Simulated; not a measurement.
Consider the substitution at a C–Si bond: `CC[SiH2]C#N` + `O=CO` → `N#COC=O` + `CC[SiH3]`.

Gas-phase electronic energies from the program, PBE0-D4/def2-TZVP geometries. CCSD(T)/CBS adds triple-zeta CCSD(T) − MP2 to the extrapolated MP2 energy (def2 sets, frozen cores). This one scheme is used for every species. DFT in def2-TZVPP. Each species was taken in one conformer, which may not be the lowest.

CCSD(T)/CBS gives +176.2 kJ/mol.

**Question.** Another level gave +166.1 kJ/mol. Which?
A. HF/def2-TZVPP
B. BLYP/def2-TZVPP
C. ωB97X-V/def2-TZVPP
D. r2SCAN/def2-TZVPP

**Answer.** C. ωB97X-V 166.1, r2SCAN 161.9, HF/def2-TZVPP 173.5, BLYP 155.1 kJ/mol.

**Question.** What do rigid-rotor, harmonic-oscillator terms from PBE0-D4/def2-TZVP frequencies (298.15 K, 1 bar) make of the CCSD(T)/CBS value? (An estimate is asked.)

**Answer.** Computed: ΔZPE = -8.3 kJ/mol, ΔH = +167.2 kJ/mol, ΔS = -4 J/(mol·K), ΔG = +168.2 kJ/mol.

Largest T1 diagnostic among the species: 0.017.

Leaving LDA and LC-ωPBE aside and taking each functional with its dispersion term where it has one, the values, not all of them listed here, spread over 18.7 kJ/mol, from revPBE-D4 to ωB97M-V. LDA lies −5.6 kJ/mol from PBE without D4. At CCSD(T), def2-SVP lies −23.9 kJ/mol from the extrapolated value and def2-TZVPP −5.7 kJ/mol.

CCSD(T)/CBS has its own doubt, a few kJ/mol and more with outer-core shells, so smaller differences from it don't rank the levels.

Wall-clock times of runs on species here (5 to 12 atoms): revPBE-D4/def2-TZVPP single point (4 runs), 1.1 to 2.1 s each; PBE0-D4/def2-TZVPP single point (4 runs), 1.6 to 2.4 s each; wB97M-V/def2-TZVPP single point (4 runs), 4.5 to 11 s each; PBE0-D4/def2-TZVP vibrational analysis (4 runs), 51 s to 2.6 min each. They ran on 2 to 4 threads of various AMD EPYC and Arm Neoverse processors (where recorded). Some hosts were shared with other jobs. The program was a development build.
